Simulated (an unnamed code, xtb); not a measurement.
## Two isomers of CH11OPSi3

We compare X, `C[SiH2]P[SiH2]O[SiH3]`, a singlet, with Y, `C[Si@@H](O[SiH3])P[SiH3]`, a singlet. Both are isolated molecules in the gas phase, relaxed with r2SCAN-D4/def2-SVP; each stands in its lowest conformer found.

**Question.** Estimate E(Y) − E(X) at the level CCSD(T)/def2-SVP + ΔMP2/def2-TZVPP.

**Answer.** Calculated at CCSD(T)/def2-SVP + ΔMP2/def2-TZVPP: E(Y) − E(X) = −0.100 eV, so structure Y lies lower.

The same difference at several levels:

| level | geometry | E(Y) − E(X) (eV) | departure from the last row (eV) | job, with rough time for the two |
| --- | --- | --- | --- | --- |
| r2SCAN-D4/def2-SVP | r2SCAN-D4/def2-SVP | −0.120 | −0.020 | optimisation, 4.5 min |
| HF/def2-SVP | r2SCAN-D4/def2-SVP | −0.099 | +0.001 | part of the CCSD(T) run |
| MP2/def2-SVP | r2SCAN-D4/def2-SVP | −0.109 | −0.010 | part of the CCSD(T) run |
| CCSD(T)/def2-SVP | r2SCAN-D4/def2-SVP | −0.114 | −0.014 | single point |
| CCSD(T)/def2-SVP + ΔMP2/def2-TZVPP | r2SCAN-D4/def2-SVP | −0.100 |  | single point, 81 s |

As drawn, both hold the same kinds of bond in the same numbers.

None of the levels shown reverses the order. The largest departure from CCSD(T)/def2-SVP + ΔMP2/def2-TZVPP is that of r2SCAN-D4/def2-SVP, 0.020 eV. Levels run at GFN2-xTB geometries aren't shown. The last row adds to CCSD(T) the change of the MP2 difference between the two basis sets, here +0.014 eV.

With thermal terms from frequencies at re-optimised GFN2-xTB minima (ideal gas, soft modes damped towards free rotors, one conformer each, 298.15 K, 1 atm): the zero-point term adds −0.011 eV; ΔH is −0.101 and ΔG −0.124 eV.

The correlated steps freeze 22 core orbitals. Mirror images aren't counted in ΔG. Programs: unnamed code, xtb 6.7.1; the last row on 4 threads of Arm Neoverse V1 on a shared host.

Wall time of the runs with 17 atoms in the input: unnamed code (10 runs), 0.24 s to 2.3 min each. They ran on 4 threads of Arm Neoverse V1. The times give a sense of scale. The machines were shared, and the unnamed code was a development build.
